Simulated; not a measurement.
Input:

Input:
```yaml
crystal:
  periodic: [false, false, false]
  atoms:
    - {symbol: Al, position_ang: [-0.00000000, -0.00000000, -1.70357231]}
    - {symbol: Br, position_ang: [0.00000000, 0.00000000, 0.63275543]}
basis:
  gaussian:
    orbitals: def2-TZVPD
hamiltonian:
  xc: {name: B97M-V}
output: {forces: true}
```

Problem. Predict the final energy.

Solution. -2816.11948 Eh (B97M-V/def2-TZVPD). The basis has 100 functions.
